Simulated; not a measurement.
Consider the formal exchange of groups at a B–C bond: `BB(C)C` + `C=CC(C)CC` → `BB(C)CC` + `C=CC(C)C`.

Calculated with an electronic-structure code (gas phase, PBE0-D4/def2-TZVP geometries, no zero-point term in ΔE). CCSD(T)/CBS adds triple-zeta CCSD(T) − MP2 to the extrapolated MP2 energy (def2 sets, frozen cores). Functionals use def2-TZVPP. B3LYP here is the variant with VWN-RPA as its local correlation; programs differ in this. One conformer a species, not always the lowest.

```
             level  ΔE (kcal/mol)  difference from CCSD(T)/CBS
            PBE-D4            2.4                         -0.2
         r2SCAN-D4            2.5                         -0.1
           PBE0-D4            2.4                         -0.2
          B3LYP-D4            2.5                         -0.1
           ωB97X-V            2.5                         -0.1
           ωB97M-V            2.5                         -0.1
            B2PLYP            2.6                          0.0
               PBE            2.3                         -0.3
            r2SCAN            2.4                         -0.2
              PBE0            2.3                         -0.3
             B3LYP            2.4                         -0.2
     HF/def2-TZVPP            2.4                         -0.2
    MP2/def2-TZVPP            2.9                          0.3
SCS-MP2/def2-TZVPP            2.8                          0.2
   CCSD/def2-TZVPP            2.5                         -0.1
CCSD(T)/def2-TZVPP            2.6                          0.0
     HF/def2-QZVPP            2.4                         -0.2
    MP2/def2-QZVPP            2.9                          0.3
SCS-MP2/def2-QZVPP            2.8                          0.2
      HF/CBS(def2)            2.4                         -0.2
     MP2/CBS(def2)            2.9                          0.3
    CCSD/CBS(def2)            2.5                         -0.1
       CCSD(T)/CBS            2.6                            0
```

Largest T1 diagnostic among the species: 0.011.

CCSD(T)/CBS has its own doubt, a few kJ/mol and more with outer-core shells, so smaller differences from it don't rank the levels.

Wall-clock times of runs on species here (12 to 18 atoms): PBE-D4/def2-TZVPP single point (4 runs), 2.6 to 7 s each on 2 to 4 threads, plus one NVIDIA H100 GPU for one of the runs; B3LYP-D4/def2-TZVPP single point (4 runs), 4.5 to 13 s each on 2 to 4 threads, plus one NVIDIA H100 GPU for one of the runs; MP2/def2-QZVPP single point (4 runs), 20 to 55 s each on 2 to 4 threads, plus one NVIDIA H100 GPU for one of the runs; CCSD(T)/def2-TZVPP single point (4 runs), 16 s to 17 min each on 2 to 4 threads, plus one NVIDIA H100 GPU for one of the runs. They ran on various AMD EPYC and Arm Neoverse processors. The hosts and some GPUs were shared with other jobs. The program was a development build.
